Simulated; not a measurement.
Reactions of digermane.

Program: an electronic-structure code. Geometries: PBE0-D4/def2-TZVP. ΔE: electronic, gas phase. CBS: MP2 limit from def2 TZ/QZ plus the TZ coupled-cluster correction, frozen cores. This one scheme is used for every species. For Ge outer-core shells are correlated without core-valence functions, which leaves a few kJ/mol of doubt a bond. Scalar relativity is left out up to krypton. Each species was taken in one conformer, which may not be the lowest.

(1) Order these by ΔE at CCSD(T)/CBS, lowest first. (Best estimate.)
A. digermane + `CCl` → `Cl[CH2][GeH3]` + GeH₄
B. digermane + `BN(C)[SiH2]Cl` → `Cl[SiH2][GeH3]` + `B[N](C)[GeH3]`
C. digermane + `O[SiH](Cl)Cl` → `Cl[SiH](Cl)[O][GeH3]` + GeH₄
D. digermane + `C=C[SiH2]S` → `C=C[SiH2][S][GeH3]` + GeH₄
E. digermane + dimethylamine → `C[N](C)[GeH3]` + GeH₄

Largest T1 diagnostic: 0.013, for `B[N](C)[GeH3]`.

## Answers

(1) D (-20.5 kJ/mol), C (-10.4 kJ/mol), E (+32.3 kJ/mol), A (+51.7 kJ/mol), B (+68.7 kJ/mol).

Wall times of runs on species here: PBE0-D4/def2-TZVP vibrational analysis (12 runs), 16 s to 3.6 min each. They ran on 2 to 4 threads of various AMD EPYC, Arm Neoverse and Intel Xeon processors (where recorded), plus one NVIDIA H100 GPU for 2 of the runs. Some shared hosts and GPUs; development build.
